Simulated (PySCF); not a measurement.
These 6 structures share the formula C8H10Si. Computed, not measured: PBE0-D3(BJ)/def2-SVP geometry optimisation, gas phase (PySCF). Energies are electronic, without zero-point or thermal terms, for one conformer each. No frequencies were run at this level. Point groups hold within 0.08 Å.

Task: Order them by energy at this level, lowest first, and give relative energies in kJ/mol.
A. `[CH3:1][C:2]#[C:3][C:4]#[C:5]/[CH:6]=[CH:7]/[CH2:8][SiH3:9]` with C6–C7–C8–Si9 -103°
B. `[SiH3:1][C:2]1=[CH:3]/[CH:4]=[CH:5]\[CH:6]=[CH:7]/[CH:8]=[CH:9]\1` with C2–C3–C4–C5 -57°, C4–C5–C6–C7 55°, C6–C7–C8–C9 -55°, Si1–C2–C9–C8 -122°
C. `CC#CC1=C[Si@@H](C)C=C1`
D. `[CH:1]#[C:2][SiH2:3][C:4]#[C:5][CH:6]1[CH2:7][CH2:8][CH2:9]1` with C5–C6–C7–C8 -142°, C6–C7–C8–C9 19°, C7–C8–C9–C6 -19°, C5–C6–C9–C8 142°
E. `[CH:1]#[C:2][Si:3]1([CH:4]=[CH2:5])[CH2:6][CH:7]=[CH:8][CH2:9]1` with C2–Si3–C4–C5 -1°
F. `[CH3:1][C:2]#[C:3][C:4]#[C:5]/[CH:6]=[CH:7]\[CH2:8][SiH3:9]` with C6–C7–C8–Si9 93°

Result: C (0.0), B (6.1), E (18.8), F (164.8), A (170.1), D (181.1).

As drawn, the lowest has a C=C bond outside aromatic rings, which the highest lacks; the highest has a four-membered ring, which the lowest lacks. Neighbours about 10 kJ/mol apart or less (CC#CC1=C[Si@@H](C)C=C1 and [SiH3]C1=C/C=C\C=C/C=C\1; CC#CC#C/C=C\C[SiH3] and CC#CC#C/C=C/C[SiH3]) can change places with a better method, another conformer or zero-point energy. CC#CC#C/C=C\C[SiH3] and CC#CC#C/C=C/C[SiH3] are stereoisomers, 5.3 kJ/mol apart in the conformers taken.

```
                  SMILES      E (Eh)  E rel (kJ/mol)  dipole (D)  point group       A, B, C (MHz)
  CC#CC1=C[Si@@H](C)C=C1  -599.48536             0.0        1.03           C1  4097, 599.4, 553.0
[SiH3]C1=C/C=C\C=C/C=C\1  -599.48304             6.1        0.94           C1   2406, 1019, 816.4
     C#C[Si]1(C=C)CC=CC1  -599.47821            18.8        0.38            –   1949, 1079, 886.7
     CC#CC#C/C=C\C[SiH3]  -599.42260           164.8        0.86           C1  2438, 478.7, 416.7
     CC#CC#C/C=C/C[SiH3]  -599.42057           170.1        0.46           C1  6592, 307.9, 300.8
      C#C[SiH2]C#CC1CCC1  -599.41637           181.1        1.84            –  3054, 507.1, 469.2
```

Cost: 6 timed runs behind this (PBE0-D3(BJ)/def2-SVP geometry optimisation; inputs of 19 atoms) needed 2.6 to 9.7 min of wall time each (median 4.3 min), on one thread of various AMD EPYC, Arm Neoverse and Intel Xeon processors. The hosts were shared, so the times are rough.
